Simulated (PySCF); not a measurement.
`[H]/N=C/[C@]1(C)N[C@@H]1CF`. The geometry is computed with GFN2-xTB (gas phase).

```
atom  x, y, z in Å
C1     0.9806   -1.7454   -0.0734
C2     0.3039   -0.4117   -0.2895
C3     1.1761    0.7669   -0.1244
N4     2.3049    0.6419    0.4160
N5    -0.7369   -0.3887   -1.3080
C6    -1.1492   -0.2850    0.0635
C7    -1.7742    0.9746    0.6317
F8    -1.5485    2.0627   -0.1756
H9     1.3671   -1.7974    0.9403
H10    1.8150   -1.8454   -0.7621
H11    0.2757   -2.5526   -0.2471
H12    0.7714    1.7112   -0.5141
H13    2.8510    1.4972    0.4834
H14   -0.7976    0.4887   -1.8182
H15   -1.6229   -1.1822    0.4508
H16   -1.3618    1.2155    1.6181
H17   -2.8615    0.8617    0.6987
```

Q: Give the dihedral angles C1–C2–N5–C6, C2–C6–C7–H16, N5–C2–C6–C7, C1–C2–C6–C7.

A: C1–C2–N5–C6 109° (anticlinal); C2–C6–C7–H16 -64° (synclinal); N5–C2–C6–C7 -111° (anticlinal); C1–C2–C6–C7 145° (anticlinal). Dihedral signs follow IUPAC: positive where, seen along the central bond, the front bond turns clockwise onto the rear one.

Q: What is the longest distance between nuclei?

A: H13···H17, 5.75 Å; the next longest distance is 5.60 Å.

Q: Where is the centre of mass (commonest isotopes), and what is the radius of gyration?

A: Mass 116.075 u; centre at (-0.108, 0.282, -0.107) Å; Rg = √(Σ m r²/M) = 1.940 Å. As Ia + Ib + Ic = 2 Σ m r², the three principal moments sum to 873.7 u·Å².

Q: Work out the bond lengths C1–C2, C1–H9, C1–H11, C2–C6, N5–H14, C6–H15, C7–F8 in Å.

A: For C1–C2 the difference vector is (-0.6767, 1.3337, -0.2161) Å, of length 1.5111 Å. C1–C2 1.511; C1–H9 1.086; C1–H11 1.086; C2–C6 1.501; N5–H14 1.017; C6–H15 1.086; C7–F8 1.374 Å.

Q: How far apart are these pairs, which share no bond: C1···H15, C3···C6, N5···H10, H10···H16?

A: C1···H15 2.715 Å (3 bonds apart); C3···C6 2.559 Å (2 bonds apart); N5···H10 2.989 Å (3 bonds apart); H10···H16 5.013 Å (5 bonds apart).

Q: How far are the heavy atoms from their best plane (unweighted least squares)?

A: 0.492 Å rms; C1 0.37, C2 0.07, C3 0.28, N4 0.14, N5 0.95, C6 0.40, C7 0.73, F8 0.33 Å (magnitudes).

Q: What are the angles C2–C1–H11, H10–C1–H11, C1–C2–C3, C2–N5–H14, N5–C6–C7, N5–C6–H15, C6–C7–H17?

A: From the scalar product of the two bond vectors; for C2–C1–H11 it is -0.5620 Å² over 1.5111 × 1.0856 Å², cos θ = -0.3426. C2–C1–H11 110.0°; H10–C1–H11 109.2°; C1–C2–C3 115.1°; C2–N5–H14 114.0°; N5–C6–C7 122.4°; N5–C6–H15 114.0°; C6–C7–H17 110.3°.

Q: Write the matrix of distances between heavy atoms (Å, lower triangle).

A: 
```
C1    0.000
C2    1.511  0.000
C3    2.520  1.475  0.000
N4    2.774  2.369  1.258  0.000
N5    2.513  1.456  2.529  3.645  0.000
C6    2.586  1.501  2.559  3.594  1.436  0.000
C7    3.935  2.663  3.053  4.098  2.588  1.517  0.000
F8    4.573  3.093  3.017  4.149  2.820  2.393  1.374  0.000
```

GFN2-xTB frequencies: not computed here. One conformer, not necessarily the lowest.

The TDDFT CAM-B3LYP/def2-SVPD run behind this (17 atoms in its input) took 1.9 min on one thread of Intel Xeon at 2.7 GHz, with a peak memory of 1.1 GiB. The host was shared with other jobs, which can slow a run.
